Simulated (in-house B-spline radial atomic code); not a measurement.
**At3+: [Kr] 4d10 4f14 5s2 (5p1/2)2 (5p3/2)3 5d10 6s2 6p3 (with a hole in an inner shell)**

All numbers are computed (Dirac-Kohn-Sham PBE0, spherical fractional occupations; Fermi nucleus of rms radius 5.53912 fm) with a B-spline radial code for spherical atoms, not measured.

Effective charges: Z_r = [3n² - l(l+1)]/(2<r>) from the radius, Z_e = n√(-2ε) from the energy, and Slater's rules. Values are occupation-weighted means over j. An effective charge above Z reflects the relativistic contraction of the inner shells.

```csv
shell,electrons,ε (eV),<r> (bohr),Z_r,Z_e,Slater
1s,2,-95891,0.01529,98.10,83.95,84.70
2s,2,-17445,0.06359,94.36,71.62,80.85
2p,6,-15044,0.05817,85.96,66.50,80.85
3s,2,-4305.8,0.1653,81.69,53.37,73.75
3p,6,-3610.1,0.1672,74.78,48.87,73.75
3d,10,-2844.6,0.1528,68.70,43.38,63.85
4s,2,-1055.4,0.3631,66.11,35.23,57.25
4p,6,-823.32,0.3863,59.54,31.12,57.25
4d,10,-540.2,0.4061,51.72,25.20,45.85
4f,14,-241.61,0.4172,43.14,16.86,34.45
5s,2,-230.93,0.7873,47.63,20.60,27.70
5p,5,-163.37,0.8804,41.46,17.33,27.70
5d,10,-78.514,1.092,31.60,12.01,14.85
6s,2,-51.77,1.811,29.83,11.70,9.15
6p,3,-34.632,2.188,24.22,9.57,9.15
```

The least bound orbital is 6p3/2 at -33.08 eV, and it is also the most diffuse (<r> = 2.257 bohr). The part-filled 5p shell lies below the filled 6s shell in orbital energy.

For the 1s electron the small component carries 10.6 % of the norm, the zero-frequency Breit interaction raises the level by 388.4 eV, self-energy by 256.1 eV, and vacuum polarisation lowers it by 57.23 eV.

Caution: exact exchange at fractional occupations of open shells leaves self-interaction of up to several eV.

The run behind this took 1.6 s (wall time) on one thread (processor not recorded).
